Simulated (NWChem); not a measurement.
```
             SMILES    formula       geometry optimised at
-  ----------------  ---------  --------------------------
A   O=C1O[SiH](F)O1    CHFO3Si         PBE-D3(BJ)/def2-SVP
B     O=C1O[SiH2]O1    CH2O3Si         PBE-D3(BJ)/def2-SVP
C  C(O[Si@H](N)F)#N  CH3FN2OSi               PBE0/def2-SVP
D     NC[Si@H](F)Cl  CH5ClFNSi  B3LYP/6-31G* (spherical d)
```

Question: Rank by dipole moment, lowest first, as NWChem gives it at OLYP/6-31G*. Flexible species stand in one conformer each, which need not be the lowest.

Answer: D (1.82 D), A (3.57 D), B (4.38 D), C (6.41 D)
